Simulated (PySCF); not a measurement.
Two species compared at the same levels of theory.

First species: 3-chloropropanoic acid, C3H5ClO2.
Numbering: `[O:1]=[C:2]([OH:3])[CH2:4][CH2:5][Cl:6]` (hydrogens: H7 on O3; H8, H9 on C4; H10, H11 on C5)

Second species: C₄H₄F₂Ge.
SMILES: `FC1=[C](F)[GeH2][CH]=C1`

Levels: B3LYP/def2-SVPD for dipole moment, HOMO energy, LUMO energy, HOMO–LUMO gap, static isotropic polarisability and electronic spatial extent ⟨r²⟩ about the centre of nuclear charge; TDDFT B3LYP/def2-SVPD for lowest singlet excitation; PBE0-D3(BJ)/def2-SVP for rotational constant A and rotational constant C. Geometries: PBE0-D3(BJ)/def2-SVP. All species are isolated and taken at one optimised geometry, non-relativistic unless stated. Electronic properties by PySCF.

Dipoles, sizes and rotational constants follow the conformer. The torsions of the flexible species, by atom-mapped SMILES:
- `[O:1]=[C:2]([OH:3])[CH2:4][CH2:5][Cl:6]`: O1–C2–C4–C5 -3°, C2–C4–C5–Cl6 179°, H–O3–C2–O1 0°

```csv
property,column X,column Y
dipole moment,1.95 D,2.56 D
HOMO energy,-8.25 eV,-6.60 eV
LUMO energy,-0.61 eV,-1.84 eV
HOMO–LUMO gap,7.64 eV,4.76 eV
lowest singlet excitation,5.88 eV,4.23 eV
static isotropic polarisability,59.3 au,74.9 au
electronic spatial extent ⟨r²⟩ about the centre of nuclear charge,983 bohr²,1009 bohr²
rotational constant A,9.355 GHz,2.947 GHz
rotational constant C,1.060 GHz,1.016 GHz
```

**Question.** Which column belongs to which species?

**Answer.** Column X is the first species and column Y the second. The first has 11 atoms and 56 electrons, the second 11 and 78.

**Question.** How does each property change from the first species to the second?

**Answer.** dipole moment +0.61 D; HOMO energy +1.65 eV; LUMO energy -1.23 eV; HOMO–LUMO gap -2.88 eV; lowest singlet excitation -1.65 eV; static isotropic polarisability +15.6 au; electronic spatial extent ⟨r²⟩ about the centre of nuclear charge +26 bohr²; rotational constant A -6.408 GHz; rotational constant C -0.044 GHz.

On the first: The principal polarisabilities are 45.6, 57.4 and 74.9 au; their mean is the isotropic value. The polarisability is 8.79 Å³ as a volume (1 au = 0.148185 Å³), or 1.06 au for each of the 56 electrons.

On the second: S1 lies 0.53 eV below the HOMO–LUMO gap; its leading configuration is HOMO→LUMO, weight 0.97. The 6 singlets span 4.23 to 6.35 eV, and their oscillator strengths add up to 0.12. The calculation is non-relativistic and has no spin–orbit coupling, an omission that weighs most on germanium.

Wall times with 11 atoms in the input: TDDFT B3LYP/def2-SVPD (2 runs), 32 to 36 s each; PBE0-D3(BJ)/def2-SVP geometry optimisation (2 runs), 58 to 74 s each. They ran on one thread of Arm Neoverse V1 (where recorded). Each time covers all that its run computed. Some hosts were shared with other jobs.
